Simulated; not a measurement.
Reactions of CClF2NSi (`N#C[Si](F)(F)Cl`).

Isolated molecules relaxed with PBE0-D4/def2-TZVP; ΔE leaves out vibrations. CCSD(T)/CBS is the MP2 limit (def2-TZVPP, def2-QZVPP) plus CCSD(T) − MP2 in def2-TZVPP, frozen cores. This one scheme is used for every species, atoms too. Open shells (•) are unrestricted, without spin–orbit coupling. Spin–orbit coupling would lower the free atoms: a little for C, Cl, F, Si. Elements past krypton have def2 core potentials. For I outer-core shells are correlated without core-valence functions, so the limit isn't a true one: a few kJ/mol of doubt a bond, and 10 to 20 or more in all where bonds break to atoms.

(1) Order these by ΔE at CCSD(T)/CBS, lowest first. (An estimate is asked.)
A. `N#C[Si](F)(F)Cl` + `[SiH3]Cl` → `N#C[SiH2]Cl` + `F[SiH](F)Cl`
B. `N#C[Si](F)(F)Cl` → C• + Cl• + 2 F• + N• + Si•
C. `N#C[Si](F)(F)Cl` → Cl• + `N#C[Si](F)F`•
D. `N#C[Si](F)(F)Cl` + H₂ → `N#C[SiH](F)F` + HCl
E. `N#C[Si](F)(F)Cl` + H₂ → `C#N` + `F[SiH](F)Cl`
F. `N#C[Si](F)(F)Cl` + HCl → `F[Si](F)(Cl)Cl` + `C#N`
G. `N#C[Si](F)(F)Cl` + H₂ → `N#C[SiH](F)Cl` + H–F
H. `N#C[Si](F)(F)Cl` + HI → `F[Si](F)(Cl)I` + `C#N`

Largest T1 diagnostic: 0.016, for `N#C[Si](F)F`•.

## Answers

(1) F (-69.9 kJ/mol), H (-51.3 kJ/mol), A (-12.3 kJ/mol), E (+1.6 kJ/mol), D (+75.8 kJ/mol), G (+123.0 kJ/mol), C (+502.7 kJ/mol), B (+2790.9 kJ/mol).

Wall times of runs on species here (2 to 6 atoms): PBE0-D4/def2-TZVPP single point (14 runs), 0.05 to 4.5 s each on 2 to 4 threads; PBE0-D4/def2-TZVP vibrational analysis (14 runs), 0.15 s to 3 min each on 2 to 4 threads, plus one NVIDIA H100 GPU for one of the runs. They ran on AMD EPYC 7R13 or Arm Neoverse V2 (where recorded). Some hosts and some GPUs were shared, so the times are rough. The program was a development build.
